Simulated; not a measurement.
The same isomerisation along the group O, S, Se.

Computed with an electronic-structure code on PBE0-D4/def2-TZVP structures; ΔE is electronic, products minus reactants. CCSD(T)/CBS is the MP2 limit (def2-TZVPP, def2-QZVPP) plus CCSD(T) − MP2 in def2-TZVPP, frozen cores. Functionals use def2-TZVPP. For Se outer-core shells are correlated without core-valence functions, which leaves a few kJ/mol of doubt a bond. Scalar relativity is left out up to krypton. Each species was taken in one conformer, which may not be the lowest.

```csv
reaction,B2PLYP (kJ/mol),r2SCAN-D4 (kJ/mol),PBE0-D4 (kJ/mol),CCSD(T)/CBS(def2) (kJ/mol)
`C=C(O)[SiH3]` → `OC1C[SiH2]1`,68,58,50,63
`C=C([SiH3])S` → `SC1C[SiH2]1`,49,37,29,43
`C=C([SiH3])[SeH]` → `[SeH]C1C[SiH2]1`,47,35,28,42
```

Largest T1 diagnostic: 0.013, for `C=C(O)[SiH3]`.

Wall-clock times of runs on species here: PBE0-D4/def2-TZVP vibrational analysis (4 runs), 76 s to 2.9 min each. They ran on 2 threads of various AMD EPYC, Arm Neoverse and Intel Xeon processors. Shared hosts; development build.
